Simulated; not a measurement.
Isomers of C₂H₄OSe, relaxed with PBE0-D4/def2-TZVP; electronic energies, one conformer each and not always the lowest. Functionals use def2-TZVPP; CBS adds triple-zeta CCSD(T) − MP2 to the MP2 limit of def2-TZVPP and def2-QZVPP.

Outer-core shells of Se are correlated without core-valence functions. Scalar relativity is left out up to krypton. Spin–orbit coupling is left out.

**Question.** Order them by energy at frozen-core CCSD(T)/CBS, lowest first. (Best estimate.)
A. `CC(=O)[SeH]`
B. `C1OC[Se]1`
C. `[SeH]C1CO1`

**Answer.** A (0.0 kcal/mol), B (31.6 kcal/mol), C (35.9 kcal/mol).

**Question.** How do B3LYP, B3LYP-D4, B2PLYP, PBE-D4 place them (kcal/mol, against `CC(=O)[SeH]`)? (Estimate.)

**Answer.** Computed: 
| isomer | B3LYP | B3LYP-D4 | B2PLYP | PBE-D4 |
| --- | --- | --- | --- | --- |
| `C1OC[Se]1` | 35.7 | 35.6 | 34.8 | 35.0 |
| `[SeH]C1CO1` | 38.7 | 39.0 | 38.1 | 36.9 |

B3LYP here is the variant with VWN-RPA as its local correlation; programs differ in this.

Wall-clock times of runs on species here (8 atoms): PBE-D4/def2-TZVPP single point (3 runs), 1.3 to 3.3 s each; PBE0-D4/def2-TZVP vibrational analysis (3 runs), 60 s to 2.4 min each. They ran on 2 threads of various AMD EPYC and Arm Neoverse processors. The hosts were shared, so the times are rough. The program was a development build.
